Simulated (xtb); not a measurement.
xtb input (GFN2-xTB):

```bash
xtb mol.xyz --gfn 2 --sp --chrg 1 --uhf 1
```
mol.xyz:
```
2

Cl    -0.00000000    -0.00000000    -1.77529694
I      0.00000000     0.00000000     0.56943487
```

Output:

```
-----------------------------------------------------------
     |                   =====================                   |
     |                           x T B                           |
     |                   =====================                   |
     |                         S. Grimme                         |
     |          Mulliken Center for Theoretical Chemistry        |
     |                    University of Bonn                     |
      -----------------------------------------------------------

   xtb is free software: you can redistribute it and/or modify it under
   the terms of the GNU Lesser General Public License as published by
   the Free Software Foundation, either version 3 of the License, or
   (at your option) any later version.

   xtb is distributed in the hope that it will be useful,
   but WITHOUT ANY WARRANTY; without even the implied warranty of
   MERCHANTABILITY or FITNESS FOR A PARTICULAR PURPOSE.  See the
   GNU Lesser General Public License for more details.

   Cite this work as:
   * C. Bannwarth, E. Caldeweyher, S. Ehlert, A. Hansen, P. Pracht,
     J. Seibert, S. Spicher, S. Grimme, WIREs Comput. Mol. Sci., 2020, 11,
     e01493. DOI: 10.1002/wcms.1493

   for GFN2-xTB:
   * C. Bannwarth, S. Ehlert and S. Grimme., J. Chem. Theory Comput., 2019,
     15, 1652-1671. DOI: 10.1021/acs.jctc.8b01176
   for GFN1-xTB:
   * S. Grimme, C. Bannwarth, P. Shushkov, J. Chem. Theory Comput., 2017,
     13, 1989-2009. DOI: 10.1021/acs.jctc.7b00118
   for GFN0-xTB:
   * P. Pracht, E. Caldeweyher, S. Ehlert, S. Grimme, ChemRxiv, 2019, preprint.
     DOI: 10.26434/chemrxiv.8326202.v1
   for GFN-FF:
   * S. Spicher and S. Grimme, Angew. Chem. Int. Ed., 2020, 59, 15665-15673.
     DOI: 10.1002/anie.202004239

   for ALPB and GBSA implicit solvation:
   * S. Ehlert, M. Stahn, S. Spicher, S. Grimme, J. Chem. Theory Comput.,
     2021, 17, 4250-4261. DOI: 10.1021/acs.jctc.1c00471

   for ddCOSMO and CPCM-X implicit solvation:
   * M. Stahn, S. Ehlert, S. Grimme, J. Phys. Chem. A,
     2023, XX, XXXX-XXXX. DOI: 10.1021/acs.jpca.3c04382

   for DFT-D4:
   * E. Caldeweyher, C. Bannwarth and S. Grimme, J. Chem. Phys., 2017,
     147, 034112. DOI: 10.1063/1.4993215
   * E. Caldeweyher, S. Ehlert, A. Hansen, H. Neugebauer, S. Spicher,
     C. Bannwarth and S. Grimme, J. Chem. Phys., 2019, 150, 154122.
     DOI: 10.1063/1.5090222
   * E. Caldeweyher, J.-M. Mewes, S. Ehlert and S. Grimme, Phys. Chem. Chem. Phys.
     2020, 22, 8499-8512. DOI: 10.1039/D0CP00502A

   for sTDA-xTB:
   * S. Grimme and C. Bannwarth, J. Chem. Phys., 2016, 145, 054103.
     DOI: 10.1063/1.4959605

   in the mass-spec context:
   * V. Asgeirsson, C. Bauer and S. Grimme, Chem. Sci., 2017, 8, 4879.
[...]
         5        2.0000           -0.7761123             -21.1191
         6        1.5000           -0.7211765             -19.6242
         7        1.5000           -0.7211765             -19.6242 (HOMO)
         8                         -0.6110398             -16.6272 (LUMO)
         9                         -0.3281932              -8.9306
        10                         -0.3281932              -8.9306
        11                         -0.3043627              -8.2821
        12                         -0.3043627              -8.2821
       ...                                ...                  ...
        18                          0.1019822               2.7751
      -------------------------------------------------------------
                  HL-Gap            0.1101367 Eh            2.9970 eV
             Fermi-level           -0.6936423 Eh          -18.8750 eV

 SCC (total)                   0 d,  0 h,  0 min,  0.002 sec
 SCC setup                      ...        0 min,  0.000 sec (  2.747%)
 Dispersion                     ...        0 min,  0.000 sec (  1.161%)
 classical contributions        ...        0 min,  0.000 sec (  0.562%)
 integral evaluation            ...        0 min,  0.000 sec ( 16.321%)
 iterations                     ...        0 min,  0.001 sec ( 59.365%)
 molecular gradient             ...        0 min,  0.000 sec ( 16.063%)
 printout                       ...        0 min,  0.000 sec (  2.507%)

         :::::::::::::::::::::::::::::::::::::::::::::::::::::
         ::                     SUMMARY                     ::
         :::::::::::::::::::::::::::::::::::::::::::::::::::::
         :: total energy              -7.795461747775 Eh    ::
         :: gradient norm              0.038035741952 Eh/a0 ::
         :: HOMO-LUMO gap              2.996971980191 eV    ::
         ::.................................................::
         :: SCC energy                -7.797289940792 Eh    ::
         :: -> isotropic ES            0.141656281828 Eh    ::
         :: -> anisotropic ES         -0.000253292494 Eh    ::
         :: -> anisotropic XC         -0.001645553335 Eh    ::
         :: -> dispersion             -0.000899253809 Eh    ::
         :: repulsion energy           0.001828193017 Eh    ::
         :: add. restraining           0.000000000000 Eh    ::
         :: total charge               1.000000000000 e     ::
         :::::::::::::::::::::::::::::::::::::::::::::::::::::

           -------------------------------------------------
          |                Property Printout                |
           -------------------------------------------------

    * Orbital Energies and Occupations

         #    Occupation            Energy/Eh            Energy/eV
      -------------------------------------------------------------
         1        2.0000           -1.3228880             -35.9976
         2        2.0000           -1.0440918             -28.4112
         3        2.0000           -0.8173165             -22.2403
         4        2.0000           -0.7761123             -21.1191
         5        2.0000           -0.7761123             -21.1191
         6        1.5000           -0.7211765             -19.6242
         7        1.5000           -0.7211765             -19.6242 (HOMO)
         8                         -0.6110398             -16.6272 (LUMO)
         9                         -0.3281932              -8.9306
        10                         -0.3281932              -8.9306
        11                         -0.3043627              -8.2821
        12                         -0.3043627              -8.2821
Note: The following floating-point exceptions are signalling: IEEE_UNDERFLOW_FLAG IEEE_DENORMAL
normal termination of xtb
        13                         -0.2876698              -7.8279
        14                         -0.2876698              -7.8279
        15                         -0.2778031              -7.5594
        16                         -0.2778031              -7.5594
        17                         -0.2775575              -7.5527
        18                          0.1019822               2.7751
      -------------------------------------------------------------
                  HL-Gap            0.1101367 Eh            2.9970 eV
             Fermi-level           -0.6936423 Eh          -18.8750 eV

     #   Z          covCN         q      C6AA      α(0)
     1  17 Cl       0.904     0.470    86.193    14.203
     2  53 I        0.904     0.530   335.411    31.615

 Mol. C6AA /au·bohr⁶  :        759.814821
 Mol. C8AA /au·bohr⁸  :      55340.712096
 Mol. α(0) /au        :         45.818731

Wiberg/Mayer (AO) data.
largest (>0.10) Wiberg bond orders for each atom

 ---------------------------------------------------------------------------
     #   Z sym  total        # sym  WBO       # sym  WBO       # sym  WBO
 ---------------------------------------------------------------------------
     1  17 Cl   1.482 --     2 I    1.482
     2  53 I    1.482 --     1 Cl   1.482
 ---------------------------------------------------------------------------

Topologies differ in total number of bonds
Writing topology from bond orders to xtbtopo.mol

molecular dipole:
                 x           y           z       tot (Debye)
 q only:        0.000       0.000      -1.006
   full:        0.000       0.000      -1.368       3.478
molecular quadrupole (traceless):
                xx          xy          yy          xz          yz          zz
 q only:       -2.951       0.000      -2.951       0.000       0.000       5.902
  q+dip:       -3.834       0.000      -3.834       0.000      -0.000       7.667
   full:       -4.243       0.000      -4.243       0.000      -0.000       8.486

           -------------------------------------------------
          | TOTAL ENERGY               -7.795461747775 Eh   |
          | GRADIENT NORM               0.038035741952 Eh/α |
          | HOMO-LUMO GAP               2.996971980191 eV   |
           -------------------------------------------------

------------------------------------------------------------------------
------------------------------------------------------------------------
 total:
 SCF:
```
